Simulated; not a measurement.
The gradient vanishes at this geometry of [SnH3]− (point group D3h).

```xyz
4

Sn    -0.0003     0.0000     0.0000
H     -0.8446     0.0000     1.4634
H     -0.8446     0.0000    -1.4634
H      1.6893     0.0000     0.0000
```
Charge -1, spin multiplicity 1.

Q: Minimum or saddle, according to frozen-core CCSD(T)/def2-TZVPD with def2 ECPs, restricted as run?

A: First-order saddle, 932i cm⁻¹. Modes (cm⁻¹): 932i, 639, 639, 1967, 1972, 1972. The lowest imaginary mode moves mainly H2, H3, H4. Stepping along it and relaxing lowers the energy by 35.9 kcal/mol: the bonds are kept, in a shape that is pyramidal, angles summing to 278° (that point against this one: H–Sn 1.79 against 1.69 Å; sorted bond angles differing by up to 27°), and the point group is then C3v (minimum). Frozen orbitals beyond the core potentials: 4. At the first point: The log notes that the restricted HF determinant, a minimum among restricted ones, is lowered by spin polarisation, as is common in HF with low-lying triplets, stretched bonds or diradicals.
